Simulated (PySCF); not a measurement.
## B–C bond dissociation enthalpy (kJ/mol), weakest such bond computed

Computed at M06-2X/def2-TZVP // PBE0-D3(BJ)/def2-SVP with PySCF (density fitting, grid level 3). Enthalpies at 298.15 K use unscaled GFN2-xTB harmonic frequencies. These were taken at the GFN2-xTB minima.

```
                                     molecule  value  site or products
        dimethylethylborane, CCB(C)C (C4H11B)    411    [CH2]C + C[B]C
isopropyldifluoroborane, CC(C)B(F)F (C3H7BF2)    418    C[CH]C + F[B]F
         ethylboronic acid, CCB(O)O (C2H7BO2)    421    [CH2]C + O[B]O
       propylboronic acid, CCCB(O)O (C3H9BO2)    424   [CH2]CC + O[B]O
cyclopropylboronic acid, OB(O)C1CC1 (C3H7BO2)    472  O[B]O + [CH]1CC1
```

Gas phase, one low conformer a species, no spin-orbit coupling; the best conformer of a species may have been missed, which can turn small differences round.

---

## B–C bond dissociation enthalpy (kJ/mol), weakest such bond computed

Level of theory: M06-2X/def2-TZVP single points in PySCF, grid level 3; every species was optimised with PBE0-D3(BJ)/def2-SVP. Enthalpies at 298.15 K use unscaled PBE0-D3(BJ)/def2-SVP harmonic frequencies.

```tsv
molecule	value	site or products
bis(difluoroboryl)methane, FB(F)CB(F)F (CH2B2F4)	425	F[B]F + [CH2]B(F)F
methylboronic acid, CB(O)O (CH5BO2)	426	CH3• + O[B]O
chlorodimethylborane, CB(C)Cl (C2H6BCl)	434	CH3• + C[B]Cl
CB(Cl)Cl (CH3BCl2)	438	CH3• + Cl[B]Cl
C=CB(F)F (C2H3BF2)	487	[CH]=C + F[B]F
```

Gas phase, one low conformer a species, no spin-orbit coupling; the best conformer of a species may have been missed, which can turn small differences round.

---

## B–O bond dissociation enthalpy (kJ/mol), weakest such bond computed

Energies: M06-2X/def2-TZVP (PySCF, density fitting, integration grid level 3) on PBE0-D3(BJ)/def2-SVP structures. Enthalpies at 298.15 K use unscaled GFN2-xTB harmonic frequencies. These were taken at the GFN2-xTB minima.

```tsv
molecule	value	site or products
fluorodimethoxyborane, COB(F)OC (C2H6BFO2)	570	C[O] + CO[B]F
cyclopropylboronic acid, OB(O)C1CC1 (C3H7BO2)	609	OH• + O[B]C1CC1
propylboronic acid, CCCB(O)O (C3H9BO2)	610	CCC[B]O + OH•
ethylboronic acid, CCB(O)O (C2H7BO2)	611	CC[B]O + OH•
```

Gas phase, one low conformer a species, no spin-orbit coupling; the best conformer of a species may have been missed, which can turn small differences round.

Run times: 11 timed runs behind this (inputs of 7 to 16 atoms) took 4.8 to 28 min of wall time each (median 8.6 min), on one thread of various Arm Neoverse and Intel Xeon processors. The hosts were shared with other jobs.
